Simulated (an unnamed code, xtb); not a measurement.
# Relative energy of two structures of CH3AlOSb−

Structure I is a singlet given by its coordinates and structure II is a singlet given by its coordinates. Both are isolated ions in the gas phase, relaxed with B3LYP-D3(BJ)/def2-SVPD.

I (Å):

```xyz
7

C    -0.3185    1.1095   -1.6797
Al    0.0704   -0.7695    1.2512
O    -0.5926   -2.0414    2.0586
Sb    1.1390    1.2023    0.0476
H    -1.3525    1.2816   -1.3547
H    -0.0275    1.9199   -2.3642
H    -0.2556    0.1566   -2.2203
```

Close contacts (Å): C1–Sb4 2.26, Al2–O3 1.65, Al2–Sb4 2.55, C1–H5 1.10, C1–H6 1.10, C1–H7 1.10.

II (Å):

```xyz
7

C    -2.9110    1.8294   -0.9673
Al   -0.4444    1.3756   -0.8867
O    -2.2158    0.7442   -1.1919
Sb   -1.9316    3.5993   -0.4318
H    -4.0068    1.7108   -1.0858
H     0.1983    0.5521    0.3456
H     0.4068    1.2229   -2.2513
```

Close contacts (Å): C1–O3 1.31, C1–Sb4 2.09, Al2–O3 1.91, Al2–Sb4 2.71, C1–H5 1.11, Al2–H6 1.62, Al2–H7 1.62.

Energies in hartree; the thermal terms are from B3LYP-D3(BJ)/def2-SVPD harmonic frequencies (ideal gas, rigid rotor, one conformer each, 298.15 K, 1 atm) and include the zero-point energy:

```
                               I           II
E, CCSD(T)/def2-SVPD  −596.136878  −596.124091
    E, MP2/def2-SVPD  −596.089725  −596.067550
  E, MP2/def2-TZVPPD  −596.623244  −596.598602
   zero-point energy     0.038799     0.032314
        H(298 K) − E     0.046269     0.038713
        G(298 K) − E     0.006132     0.002107
```

Question: Correct the CCSD(T) difference for the basis set by the MP2 change, then work out ΔE, ΔE₀, ΔH and ΔG for I → II in kJ/mol (1 Eh = 2625.50 kJ/mol) and the equilibrium ratio [II]/[I].

Answer: 1. Differences II − I: CCSD(T) +0.012787, MP2 in the small set +0.022175, MP2 in the large set +0.024642 Eh.
2. ΔE = +0.012787 + (+0.024642 − (+0.022175)) = +0.015254 Eh = +40.05 kJ/mol.
3. ΔE₀ = ΔE + ΔZPE = +0.015254 + (−0.006485) Eh = +23.02 kJ/mol.
4. ΔH = ΔE + (−0.007556) Eh = +20.21 kJ/mol.
5. ΔG = ΔE + (−0.004025) Eh = +29.48 kJ/mol, so ΔS = (ΔH − ΔG)/T = −31.1 J/(mol K).
6. kT = 0.9442 mEh, so K = [II]/[I] = exp(−ΔG/kT) = exp(−11.89) ≈ 6.8 × 10^−6.

Structure I is favoured at this temperature. An error of 4 kJ/mol in ΔG would change K by a factor of 5. Large T1 diagnostics make the coupled-cluster value less sure. Mirror images and further conformers aren't counted.

Other levels gave ΔE = +30.1 (B3LYP-D3(BJ)/def2-SVPD); +11.3 (HF/def2-SVPD); +58.2 (MP2/def2-SVPD); +33.6 (CCSD(T)/def2-SVPD) kJ/mol. The correlated steps freeze 11 core orbitals; the filled d shell of Sb is correlated, in a basis made for valence electrons. Atoms past krypton carry core potentials in the def2 sets, without spin–orbit terms. Programs: unnamed code.

The unnamed code was a development build.
